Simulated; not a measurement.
Species: NO2 (charge 0, doublet). SMILES: [O][N][O]
Geometry: optimised at B3LYP-D3(BJ)/def2-TZVP.

Wanted: vertical electron affinity (to the singlet state of charge -1; a negative value means that the extra electron is unbound and the number depends on the basis; each state is the SCF solution reached for its spin; for the singlet T1 is 0.026), in eV. Correlated levels leave the core frozen unless marked. UHF or UKS for open shells. Spin-orbit coupling is left out. Non-relativistic. Anions need diffuse functions: aug- sets have them; def2-D sets add few. CBS(X,Y): correlation extrapolated as X^-3; Hartree-Fock from the larger set. The bracket is a focal-point correction in the basis named.

| level | program | vertical electron affinity (eV) |
|---|---|---|
| PBE/def2-TZVPD | unnamed code | 1.07 |
| PBE0/def2-TZVPD | unnamed code | 1.19 |
| CAM-B3LYP/def2-TZVPD | unnamed code | 1.45 |
| wB97X-V/def2-TZVPD | unnamed code | 1.31 |
| wB97X/def2-TZVPD | unnamed code | 1.34 |
| SCS-MP2/aug-cc-pVTZ | unnamed code | 1.26 |
| RI-MP2/CBS(aug-cc-pVTZ,aug-cc-pVQZ)+[CCSD(T)-MP2]/aug-cc-pVTZ | unnamed code | 1.42 |
